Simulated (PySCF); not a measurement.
Work out the structure from these simulated measurements.

Elements present: C, H and N. Monoisotopic mass: 107.0735 u.

- 13C NMR: chemical shifts (computed TMS as zero) by class: 166.9 (2 C), 142.0 (1 C), 125.0 (2 C), 27.4 (2 C) ppm [GIAO B97-2/pcSseg-2]
- 1H NMR: chemical shifts (computed TMS as zero) by class: 7.64 (1 H), 7.15 (2 H), 2.61 (6 H) ppm [GIAO B97-2/pcSseg-2]
- Dipole: 1.55 D [B97-2/pcSseg-2]
- Rotational structure: rotational constants A, B, C: 3.572, 1.916, 1.267 GHz [PBE0-D3(BJ)/def2-TZVP]
- NMR, other nuclei: isotropic shieldings of nuclei other than C and H, by class: -89 (1 N) ppm [GIAO B97-2/pcSseg-2]

Electronic properties: PySCF, gas phase, density fitting. Levels stand in brackets. Isolated species at its PBE0-D3(BJ)/def2-TZVP geometry, gas phase. Each NMR value is the plain mean over a class of atoms that symmetry, rotation or inversion makes alike.

**Question.** Which formula fits the mass and the elements?

**Answer.** C7H9N (calculated 107.0735). No other formula that holds each of these elements comes within 0.0003 u with a fitting electron parity and a possible valence count.

**Question.** Give a SMILES that accounts for the data.

**Answer.** Numbering: `[CH3:1][c:2]1[cH:3][cH:4][cH:5][c:6]([CH3:7])[n:8]1`. Its formula, C7H9N, gives 4 degrees of unsaturation: 1 ring and 3 π bonds in the structure found (Kekulé form). 7 carbons fall into 4 classes; from least to most shielded: substituted aromatic carbon [C2/C6] (166.9 ppm, 2 C), aromatic CH carbon [C4] (142.0 ppm), aromatic CH carbon [C3/C5] (125.0 ppm, 2 C), benzylic-type carbon [C1/C7] (27.4 ppm, 2 C). Hydrogen classes from least to most shielded: 1 H on an aromatic CH carbon, C4 (7.64 ppm), 2 H on 2 aromatic CH carbons, C3/C5 (7.15 ppm), 6 H on 2 benzylic-type carbons, C1/C7 (2.61 ppm). The other shieldings belong to: -89 ppm, pyridine-type nitrogen [N8]. By its constants the optimised geometry is an asymmetric top. Structure: 2,6-lutidine (`Cc1cccc(C)n1`). Computed isomers that give other values at the same levels: `NCc1ccccc1` (13C chemical shifts (computed TMS as zero) by class: 155.8 (1 C), 135.9 (2 C), 134.1 (2 C), 133.2 (1 C), 54.6 (1 C) ppm). The assignments are read from this structure; whether some other isomer fits the data as well wasn't checked.

Wall times with 17 atoms in the input: B97-2/pcSseg-2 NMR shielding (2 runs), 81 s to 3.1 min each; PBE0-D3(BJ)/def2-TZVP geometry optimisation, 11 min. They ran on 2 threads of Intel Xeon at 2.5 GHz or Intel Xeon at 2.7 GHz. The times give a sense of scale, and aren't a controlled comparison. The hosts were shared with other jobs, which can slow a run.
